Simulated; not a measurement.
Computed with an electronic-structure code on PBE0-D4/def2-TZVP structures; ΔE is electronic, products minus reactants. CBS: MP2 limit from def2 TZ/QZ plus the TZ coupled-cluster correction, frozen cores. Functionals use def2-TZVPP. B3LYP here is the variant with VWN-RPA as its local correlation; programs differ in this. HSE06 is defined as in plane-wave codes. Each species was taken in one conformer, which may not be the lowest.

`CCB(F)Cl` + `BP[SiH](C)F` → `BPB(F)Cl` + `CC[SiH](C)F`  (redistribution)

`CCB(F)Cl`:

Z-matrix (Å, degrees):
```
C
C 1 1.524
H 1 1.092 2 111.3
H 1 1.092 2 111.4 3 120.2
H 1 1.092 2 111.4 3 -120.2
B 2 1.557 1 115.5 3 -180.0
H 2 1.098 1 111.1 3 -57.4
H 2 1.098 1 111.1 3 57.5
Cl 6 1.761 2 121.6 1 -179.9
F 6 1.319 2 122.0 1 0.2
```

`BP[SiH](C)F`:

Cartesian coordinates in Å:
```
B 2.162 -0.836 0.493
P 1.305 0.768 0.801
Si -0.865 0.284 0.661
C -1.493 0.117 -1.076
F -1.698 1.460 1.366
H 1.774 -1.807 1.069
H 3.155 -0.875 -0.168
H 1.580 1.595 -0.311
H -1.052 -0.947 1.467
H -2.573 -0.054 -1.076
H -1.006 -0.725 -1.572
H -1.288 1.020 -1.654
```

`BPB(F)Cl`:

Z-matrix (Å, degrees):
```
B
P 1 1.839
H 1 1.192 2 119.4
H 1 1.191 2 118.2 3 173.9
B 2 1.886 1 111.5 3 146.1
H 2 1.407 1 111.0 3 27.7
Cl 5 1.747 2 120.8 1 45.1
F 5 1.317 2 120.5 1 -138.5
```

`CC[SiH](C)F`:

```xyz
14

C     0.975   -0.570   -1.425
C     0.153   -1.188   -0.297
Si   -0.161   -0.048    1.143
C    -1.040    1.515    0.659
F     1.264    0.362    1.773
H     1.152   -1.285   -2.232
H     0.471    0.296   -1.862
H     1.950   -0.232   -1.066
H     0.651   -2.084    0.091
H    -0.820   -1.529   -0.671
H    -0.910   -0.761    2.213
H    -0.473    2.074   -0.089
H    -2.024    1.287    0.239
H    -1.187    2.163    1.526
```

```json
{"level": "LDA (SPW92)", "ΔE (kJ/mol)": "14.9", "difference from CCSD(T)/CBS": "-0.9"}
{"level": "PBE-D4", "ΔE (kJ/mol)": "14.8", "difference from CCSD(T)/CBS": "-1.0"}
{"level": "revPBE-D4", "ΔE (kJ/mol)": "13.2", "difference from CCSD(T)/CBS": "-2.6"}
{"level": "BLYP-D4", "ΔE (kJ/mol)": "11.7", "difference from CCSD(T)/CBS": "-4.1"}
{"level": "r2SCAN-D4", "ΔE (kJ/mol)": "14.7", "difference from CCSD(T)/CBS": "-1.1"}
{"level": "B97M-V", "ΔE (kJ/mol)": "16.5", "difference from CCSD(T)/CBS": "0.7"}
{"level": "PBE0-D4", "ΔE (kJ/mol)": "16.8", "difference from CCSD(T)/CBS": "1.0"}
{"level": "B3LYP-D4", "ΔE (kJ/mol)": "13.8", "difference from CCSD(T)/CBS": "-2.0"}
{"level": "r2SCANh-D4", "ΔE (kJ/mol)": "15.5", "difference from CCSD(T)/CBS": "-0.3"}
{"level": "r2SCAN0-D4", "ΔE (kJ/mol)": "16.5", "difference from CCSD(T)/CBS": "0.7"}
{"level": "HSE06-D4", "ΔE (kJ/mol)": "16.8", "difference from CCSD(T)/CBS": "1.0"}
{"level": "BHLYP-D4", "ΔE (kJ/mol)": "16.1", "difference from CCSD(T)/CBS": "0.3"}
{"level": "CAM-B3LYP-D4", "ΔE (kJ/mol)": "14.7", "difference from CCSD(T)/CBS": "-1.1"}
{"level": "ωB97M-V", "ΔE (kJ/mol)": "16.2", "difference from CCSD(T)/CBS": "0.4"}
{"level": "B2PLYP", "ΔE (kJ/mol)": "14.6", "difference from CCSD(T)/CBS": "-1.2"}
{"level": "PBE-QIDH", "ΔE (kJ/mol)": "16.7", "difference from CCSD(T)/CBS": "0.9"}
{"level": "revPBE", "ΔE (kJ/mol)": "16.3", "difference from CCSD(T)/CBS": "0.5"}
{"level": "BLYP", "ΔE (kJ/mol)": "14.0", "difference from CCSD(T)/CBS": "-1.8"}
{"level": "PBE0", "ΔE (kJ/mol)": "17.6", "difference from CCSD(T)/CBS": "1.8"}
{"level": "B3LYP", "ΔE (kJ/mol)": "15.4", "difference from CCSD(T)/CBS": "-0.4"}
{"level": "r2SCANh", "ΔE (kJ/mol)": "15.6", "difference from CCSD(T)/CBS": "-0.2"}
{"level": "r2SCAN0", "ΔE (kJ/mol)": "16.7", "difference from CCSD(T)/CBS": "0.9"}
{"level": "HSE06", "ΔE (kJ/mol)": "17.5", "difference from CCSD(T)/CBS": "1.7"}
{"level": "BHLYP", "ΔE (kJ/mol)": "16.9", "difference from CCSD(T)/CBS": "1.1"}
{"level": "CAM-B3LYP", "ΔE (kJ/mol)": "15.5", "difference from CCSD(T)/CBS": "-0.3"}
{"level": "RPA@PBE/def2-TZVPP", "ΔE (kJ/mol)": "13.2", "difference from CCSD(T)/CBS": "-2.6"}
{"level": "HF/def2-SVP", "ΔE (kJ/mol)": "18.1", "difference from CCSD(T)/CBS": "2.3"}
{"level": "MP2/def2-SVP", "ΔE (kJ/mol)": "10.0", "difference from CCSD(T)/CBS": "-5.8"}
{"level": "CCSD/def2-SVP", "ΔE (kJ/mol)": "12.7", "difference from CCSD(T)/CBS": "-3.1"}
{"level": "CCSD(T)/def2-SVP", "ΔE (kJ/mol)": "11.5", "difference from CCSD(T)/CBS": "-4.3"}
{"level": "HF/def2-TZVPP", "ΔE (kJ/mol)": "20.0", "difference from CCSD(T)/CBS": "4.2"}
{"level": "MP2/def2-TZVPP", "ΔE (kJ/mol)": "13.1", "difference from CCSD(T)/CBS": "-2.7"}
{"level": "SCS-MP2/def2-TZVPP", "ΔE (kJ/mol)": "13.6", "difference from CCSD(T)/CBS": "-2.2"}
{"level": "CCSD(T)/def2-TZVPP", "ΔE (kJ/mol)": "15.0", "difference from CCSD(T)/CBS": "-0.8"}
{"level": "HF/def2-QZVPP", "ΔE (kJ/mol)": "20.1", "difference from CCSD(T)/CBS": "4.3"}
{"level": "MP2/def2-QZVPP", "ΔE (kJ/mol)": "13.5", "difference from CCSD(T)/CBS": "-2.3"}
{"level": "SCS-MP2/def2-QZVPP", "ΔE (kJ/mol)": "14.1", "difference from CCSD(T)/CBS": "-1.7"}
{"level": "HF/CBS(def2)", "ΔE (kJ/mol)": "20.1", "difference from CCSD(T)/CBS": "4.3"}
{"level": "MP2/CBS(def2)", "ΔE (kJ/mol)": "13.9", "difference from CCSD(T)/CBS": "-1.9"}
{"level": "CCSD/CBS(def2)", "ΔE (kJ/mol)": "17.0", "difference from CCSD(T)/CBS": "1.2"}
{"level": "CCSD(T)/CBS", "ΔE (kJ/mol)": "15.8", "difference from CCSD(T)/CBS": "0"}
```

Largest T1 diagnostic among the species: 0.015.

In def2-TZVPP, CCSD(T) changes the Hartree–Fock value by −5.0 kJ/mol (the triples alone add −1.2 kJ/mol) and MP2 changes it by −7.0 kJ/mol. At CCSD(T), def2-SVP lies −4.3 kJ/mol from the extrapolated value and def2-TZVPP −0.8 kJ/mol.

CCSD(T)/CBS has its own doubt, a few kJ/mol and more with outer-core shells, so smaller differences from it don't rank the levels.

Wall-clock times of runs on species here (8 to 14 atoms): revPBE-D4/def2-TZVPP single point (4 runs), 0.9 to 2.7 s each; BHLYP-D4/def2-TZVPP single point (4 runs), 1.2 to 4.1 s each; CCSD(T)/def2-SVP single point (4 runs), 2.4 to 5.5 s each; r2SCAN0-D4/def2-TZVPP single point (4 runs), 1.9 to 6.5 s each; MP2/def2-QZVPP single point (4 runs), 10 to 26 s each; PBE0-D4/def2-TZVP vibrational analysis (4 runs), 81 s to 2.9 min each. They ran on 2 to 4 threads of various AMD EPYC, Arm Neoverse and Intel Xeon processors. The hosts were shared, and the program was a development build.
